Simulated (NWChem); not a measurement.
Molecule: BNH6O; SMILES of its parts BO.N

```xyz
9

B     -0.6501     0.2164     0.0120
H     -1.3096     0.0803     1.0430
H     -1.3192     0.1421    -1.0226
O      0.3235     1.2578     0.0750
H      0.3782     1.7261    -0.7591
N      0.2321    -1.2192     0.0042
H      0.8228    -1.2995    -0.8246
H     -0.3787    -2.0351     0.0521
H      0.8440    -1.2242     0.8217
```
Atoms are numbered in this order, from 1.

All runs: NWChem. Medium grid unless said otherwise, to which SCAN and Minnesota functionals are sensitive. The geometry was optimised at PBE0/def2-SVP. B3LYP is NWChem's, with the RPA form of VWN correlation. Total energies of different functionals are on different scales.

```csv
level,energy (Ha),highest occupied level (eV),orbital gap (eV),dipole (D),relative time
B3LYP/def2-SVP,-158.3667,-6.50,6.93,5.04,2
PBE/def2-SVP,-158.1567,-5.18,5.11,4.98,2
"LC-wPBE (HJS exchange hole, range parameter 0.4 per bohr)/def2-SVP",-158.2585,-9.56,12.71,5.19,4
r2SCAN/def2-SVP,-158.2664,-5.54,6.28,5.09,2
B3PW91/def2-SVP,-158.3060,-6.49,7.27,5.09,1
SCAN/def2-SVP,-158.2932,-5.56,6.23,5.10,2
M05-2X/def2-SVP,-158.3223,-8.28,10.26,5.12,2
RPBE/def2-SVP,-158.3539,-5.17,5.05,4.96,2
"LDA (Slater exchange, VWN5)/def2-SVP",-157.0437,-5.23,5.08,5.04,1
KT2/def2-SVP,-160.7652,-5.33,5.24,4.88,2
Hartree-Fock/def2-SVP,-157.4106,-10.53,14.37,5.24,1
```

The last column is a rough cost ratio, cheapest run = 1.
